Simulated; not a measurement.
The numbers below are computed, except where a source is named.
All-electron atom: the molybdenum ion Mo3+ in [Ar] 3d10 4s2 4p5 4d3 5d1 (not the ground configuration). Code: a radial shooting solver on a logarithmic mesh with Libxc functionals. Model: scalar-relativistic Kohn-Sham, PBE, spin-polarised, spherical densities, finite nucleus; open shells are filled with parallel spins first (spin-orbit coupling, left out, can overturn this in heavy ions); Fermi nuclear charge, rms radius 4.4091 fm.

Unscreened Slater integrals over Kohn-Sham orbitals (hartree). They are taken over the spin-up orbitals. Empty in this configuration: 5s.

\begin{tabular}{lr}
integral & value \\ \hline
F0(5d,5d) & 0.22728 \\
F2(5d,5d) & 0.12317 \\
F4(5d,5d) & 0.084632 \\
F0(5d,4d) & 0.28837 \\
F2(5d,4d) & 0.072657 \\
F4(5d,4d) & 0.033941 \\
G0(5d,4d) & 0.019373 \\
G2(5d,4d) & 0.023915 \\
G4(5d,4d) & 0.019538 \\
F0(5d,4p) & 0.29654 \\
F2(5d,4p) & 0.061507 \\
G1(5d,4p) & 0.032742 \\
G3(5d,4p) & 0.023743 \\
F0(5d,4s) & 0.29947 \\
G2(5d,4s) & 0.030405 \\
F0(5d,5s) & 0.26387 \\
G2(5d,5s) & 0.075376 \\
F0(4d,4d) & 0.60083 \\
F2(4d,4d) & 0.30798 \\
F4(4d,4d) & 0.20381 \\
F0(4d,4p) & 0.66463 \\
F2(4d,4p) & 0.33369 \\
G1(4d,4p) & 0.41787 \\
G3(4d,4p) & 0.25736 \\
F0(4d,4s) & 0.68585 \\
G2(4d,4s) & 0.30540 \\
F0(4d,5s) & 0.41457 \\
G2(4d,5s) & 0.076168 \\
F0(4p,4p) & 0.75637 \\
F2(4p,4p) & 0.40052 \\
F0(4p,4s) & 0.78920 \\
G1(4p,4s) & 0.53776 \\
F0(4p,5s) & 0.43143 \\
G1(4p,5s) & 0.036889 \\
F0(4s,4s) & 0.82756 \\
F0(4s,5s) & 0.43688 \\
G0(4s,5s) & 0.024660 \\
F0(5s,5s) & 0.34975 \\
\end{tabular}

Derived for the open shells (J is the average intra-shell exchange parameter used in DFT+U). 4p: J = F2/5 = 0.08010 hartree. 4d: Racah B = F2/49 - 5 F4/441 = 0.003975 hartree, C = 35 F4/441 = 0.01618 hartree, C/B = 4.07, F4/F2 = 0.662, J = (F2 + F4)/14 = 0.03656 hartree. 5d: Racah B = F2/49 - 5 F4/441 = 0.001554 hartree, C = 35 F4/441 = 0.006717 hartree, C/B = 4.32, F4/F2 = 0.687, J = (F2 + F4)/14 = 0.01484 hartree.

Cost: the run behind this took 0.26 s of wall time on one thread (processor not recorded).
